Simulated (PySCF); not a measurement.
# Pa⁸¹⁺ (protactinium, charge +81) across methods

[Ne], closed-shell 1S. All numbers are calculated (PySCF 2.14, scalar relativity by spin-free X2C-1e, in an even-tempered Gaussian basis (18 s from 68 bohr⁻², ratio 2.2; 13 p from 88 bohr⁻², ratio 2.2; 5 d from 340 bohr⁻², ratio 2.4; 5 f from 510 bohr⁻², ratio 2.4; 4 g from 760 bohr⁻², ratio 2.4)).

| method | E (hartree) | mean ε 1s (eV) | mean ε 2s (eV) | mean ε 2p (eV) | Σ⟨r²⟩ (bohr²) | ⟨S²⟩ |
| --- | --- | --- | --- | --- | --- | --- |
| M06-2X | -17660.49 | -121266.0 | -28953.9 | -25655.4 | 0.02827 | 0.000 |
| UHF | -17656.84916 | -121669.0 | -29112.4 | -25763.4 | 0.02826 | 0.000 |
| BLYP | -17660.64 | -120844.6 | -28826.9 | -25543.5 | 0.02828 | 0.000 |
| r2SCAN | -17659.48 | -120939.6 | -28868.6 | -25568.6 | 0.02827 | 0.000 |
| PBE | -17659.30 | -120834.8 | -28825.3 | -25541.6 | 0.02829 | 0.000 |
| PBE0 | -17658.79 | -121043.4 | -28897.5 | -25597.5 | 0.02828 | 0.000 |

(1) Estimate the same row for LDA.

Spin-orbit coupling, which splits the p, d and f shells strongly at this Z, is absent.

Answers

(1) E (hartree) = -17644.12; mean ε 1s (eV) = -120729.1; mean ε 2s (eV) = -28802.2; mean ε 2p (eV) = -25533.1; Σ⟨r²⟩ (bohr²) = 0.02831; ⟨S²⟩ = 0.000.
